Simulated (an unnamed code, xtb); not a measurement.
# C4H2N2S: which of two isomers lies lower

Structure X: `N#Cc1cscn1`, a singlet. Structure Y: `N#Cc1cncs1`, a singlet. Both are isolated molecules in the gas phase, relaxed with B3LYP-D3(BJ)/def2-SVP.

Runs give these differences E(Y) − E(X): GFN2-xTB −5.15 kJ/mol; HF/STO-3G +2.61 kJ/mol (at GFN2-xTB geometries); r2SCAN-D4/def2-SVP −3.76 kJ/mol (at GFN2-xTB geometries).

Q: Estimate which is lower in electronic energy at CCSD(T)/def2-SVP + ΔMP2/def2-TZVPP, and by roughly how much.

A: Too close to call at this level: CCSD(T)/def2-SVP + ΔMP2/def2-TZVPP gives E(Y) − E(X) = +1.02 kJ/mol.

Level by level:

```
                             level               geometry  E(Y) − E(X) (kJ/mol)  departure from the last row (kJ/mol)  job, with rough time for the two
                          GFN2-xTB               GFN2-xTB                   −5.15                                 −6.17                      optimisation
                         HF/STO-3G               GFN2-xTB                   +2.61                                 +1.59              single point, 0.42 s
                r2SCAN-D4/def2-SVP               GFN2-xTB                   −3.76                                 −4.78               single point, 2.6 s
             B3LYP-D3(BJ)/def2-SVP  B3LYP-D3(BJ)/def2-SVP                   −2.65                                 −3.67                optimisation, 37 s
                       HF/def2-SVP  B3LYP-D3(BJ)/def2-SVP                   +0.55                                 −0.47           part of the CCSD(T) run
                      MP2/def2-SVP  B3LYP-D3(BJ)/def2-SVP                   +1.17                                 +0.15           part of the CCSD(T) run
                  CCSD(T)/def2-SVP  B3LYP-D3(BJ)/def2-SVP                   −0.40                                 −1.42                      single point
CCSD(T)/def2-SVP + ΔMP2/def2-TZVPP  B3LYP-D3(BJ)/def2-SVP                   +1.02                                                      single point, 38 s
```

As drawn, both hold the same kinds of bond in the same numbers.

The largest departure from CCSD(T)/def2-SVP + ΔMP2/def2-TZVPP is that of GFN2-xTB, 6.17 kJ/mol. The last row adds to CCSD(T) the change of the MP2 difference between the two basis sets, here +1.42 kJ/mol.

With thermal terms from frequencies at re-optimised GFN2-xTB minima (ideal gas, soft modes damped towards free rotors, one conformer each, 298.15 K, 1 atm): the zero-point term adds +0.21 kJ/mol; ΔH is +1.27 and ΔG +1.13 kJ/mol.

The correlated steps freeze 11 core orbitals. Programs: unnamed code, xtb 6.7.1; the last row on 2 threads of Intel(R) Xeon(R) Platinum 8488C (Sapphire Rapids) on a shared host.
